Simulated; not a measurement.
Compare A (`CC#CCCCC`) with its isomer B (`C[C@@]12CCC[C@@H]1C2`).

Program: an electronic-structure code. Geometries: PBE0-D4/def2-TZVP. ΔE: electronic, gas phase. CCSD(T)/CBS is the MP2 limit (def2-TZVPP, def2-QZVPP) plus CCSD(T) − MP2 in def2-TZVPP, frozen cores. DFT in def2-TZVPP. B3LYP here is the variant with VWN-RPA as its local correlation; programs differ in this. One conformer a species, not always the lowest.

A:

```xyz
19

C    -2.849   -2.201   -0.359
C    -1.570   -1.744    0.152
C    -0.508   -1.371    0.577
C     0.767   -0.894    1.089
C     0.992    0.601    0.854
C     1.054    0.980   -0.615
C     1.256    2.469   -0.829
H    -3.199   -1.561   -1.173
H    -2.775   -3.221   -0.746
H    -3.611   -2.195    0.423
H     0.825   -1.109    2.161
H     1.579   -1.462    0.619
H     0.190    1.162    1.344
H     1.926    0.892    1.348
H     1.867    0.423   -1.096
H     0.131    0.654   -1.105
H     2.185    2.815   -0.366
H     0.436    3.044   -0.388
H     1.302    2.720   -1.891
```

B:

Z-matrix (Å, degrees):
```
C
C 1 1.499
H 1 1.093 2 111.3
H 1 1.095 2 111.3 3 -119.9
H 1 1.095 2 111.0 3 120.2
C 2 1.505 1 122.7 3 -37.7
C 2 1.515 1 118.2 3 -175.2
C 2 1.501 1 119.7 3 33.8
C 6 1.510 2 108.7 1 -140.7
H 6 1.084 2 120.3 1 1.3
C 7 1.531 2 105.4 1 161.6
H 7 1.096 2 108.4 1 43.4
H 7 1.095 2 113.0 1 -75.1
H 8 1.085 2 119.8 1 138.5
H 8 1.084 2 116.5 1 -5.7
H 9 1.094 6 113.5 2 -141.9
H 9 1.095 6 109.1 2 98.7
H 11 1.093 7 110.1 2 88.5
H 11 1.092 7 112.6 2 -152.7
```

(1) Which is lower in electronic energy at CCSD(T)/CBS, and by how much? (An estimate is asked.)

(2) Give E(B) − E(A) in kJ/mol with CCSD(T)/def2-SVP, LDA (SPW92), B2PLYP, B3LYP, PBE-D4, HF/def2-TZVPP, CCSD/def2-TZVPP. (Best estimate.)

Largest T1 diagnostic: 0.010.

## Answers

(1) The calculation gave: B, by 87.8 kJ/mol.

(2) Computed: CCSD(T)/def2-SVP -102.4, LDA (SPW92) -138.8, B2PLYP -68.5, B3LYP -56.1, PBE-D4 -99.0, HF/def2-TZVPP -52.2, CCSD/def2-TZVPP -88.5. None reverses the order clearly.

At CCSD(T), def2-SVP lies −14.5 kJ/mol from the extrapolated value and def2-TZVPP −2.4 kJ/mol. From PBE to PBE0 (25 % exact exchange), in def2-TZVPP and without D4, E(B) − E(A) moves by −17.6 kJ/mol.

Wall times of runs on species here (19 atoms): PBE-D4/def2-TZVPP single point (2 runs), 2.9 to 5 s each; PBE0-D4/def2-TZVPP single point (2 runs), 3.5 to 5.5 s each; CCSD(T)/def2-SVP single point (2 runs), 3.8 to 7.5 s each; MP2/def2-QZVPP single point (2 runs), 6 to 7.5 s each; PBE0-D4/def2-TZVP relaxation (2 runs), 13 to 14 s each; CCSD(T)/def2-TZVPP single point (2 runs), 10 to 17 s each. They ran on one NVIDIA H100 GPU, with 2 threads of AMD EPYC 7R13. The hosts and some GPUs were shared, so the times are rough. The program was a development build.
